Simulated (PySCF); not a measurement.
PySCF was given this input:
```python
from pyscf import gto, scf

mol = gto.Mole()
mol.atom = '''
    C    -1.892236   -0.248061    0.135975
    C    -0.542414    0.341782    0.244124
    C     0.629470   -0.258106   -0.428940
    O     1.865415    0.254680    0.015637
    H    -1.840306   -1.279455   -0.206796
    H    -2.410016   -0.217702    1.097006
    H    -2.517989    0.310569   -0.570488
    H    -0.425745    1.310688    0.699193
    H     0.606466   -1.358356   -0.316190
    H     0.620820   -0.056391   -1.513885
    H     1.874534    0.239525    0.979100
'''
mol.basis = 'sto-3g'
mol.charge = 0
mol.spin = 5
mol.verbose = 4
mol.build()

mf = scf.ROHF(mol)
mf.kernel()
```

Question: What does this run give for the dipole moment, nuclear repulsion energy, number of basis functions, total energy?

Answer: 
dipole moment: 1.62 D
nuclear repulsion energy: 122.3539 Eh
number of basis functions: 27
total energy: -189.2172 Eh

The input sets five unpaired electrons (a sextet), which is an excited state of this radical: its ground state is a doublet. The SCF solution isn't shown to be the lowest sextet either.
